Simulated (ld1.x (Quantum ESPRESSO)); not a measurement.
## Configuration tests for No (Z = 102) (RRKJ)

ld1.x (Quantum ESPRESSO) 7.5 input, shortened:

```
&input
   title='No', zed=102., rel=1, dft='PBE', iswitch=3,
   config='[Rn] 5f13 6d1 7s2 7p0'
 /
 &inputp
   pseudotype=2, tm=.false., lloc=-2, rcloc=2.55,
   nlcc=.true.
 /
3
6S  1  0   2.00   0.00  1.90  1.90  0.0
6P  2  1   6.00   0.00  2.15  2.15  0.0
6D  3  2   1.00   0.00  3.80  3.80  0.0
 &test
   configts(1)='6s2 6p6 6d1 7s2 7p0'
 /
```

Occupied shells without a wave of their own: 7s. They enter only through the test configuration that unscreens the potential, and ld1.x also counts them in the model core charge.

Energies are relative to the spin-unpolarised reference configuration 6s2 6p6 6d1 7s2 7p0; without spin polarisation the order of configurations can differ from experiment. The frozen-core shift is the all-electron ΔE with the core orbitals held at their reference shape minus the fully relaxed ΔE.

ld1.x takes every shell without a wave as core, so the model core holds the 7s electrons as well and exchange and correlation see them twice. This cancels in the reference configuration, but the file is broken for other ones, and its errors say nothing about a proper core correction.

| valence configuration | charge | ΔE all-electron (eV) | error AE − PS (meV) | frozen-core shift (meV) |
| --- | --- | --- | --- | --- |
| 6s2 6p6 6d1 7s1 7p0 | +1 | 7.857 | +278 | +9.8 |
| 6s2 6p6 6d1 7s0 7p0 | +2 | 21.845 | +450 | +51 |
| 6s2 6p6 6d0 7s0 7p0 | +3 | 40.839 | +352 | +243 |
| 6s1 6p6 6d1 7s2 7p0 | +1 | 74.420 | -1049 | +813 |
| 6s2 6p6 6d1 7s0 7p2 | 0 | 8.645 | +506 | +20 |
| 6s2 6p6 6d2 7s1 7p0 | 0 | 3.700 | +298 | +7.6 |
| 6s2 6p5 6d1 7s2 7p0 | +1 | 34.188 | -434 | +339 |

The potential misses its own reference levels by up to 0.3 eV.

Cost: the calculation behind this took 2.8 s of wall time on one thread (processor not recorded).
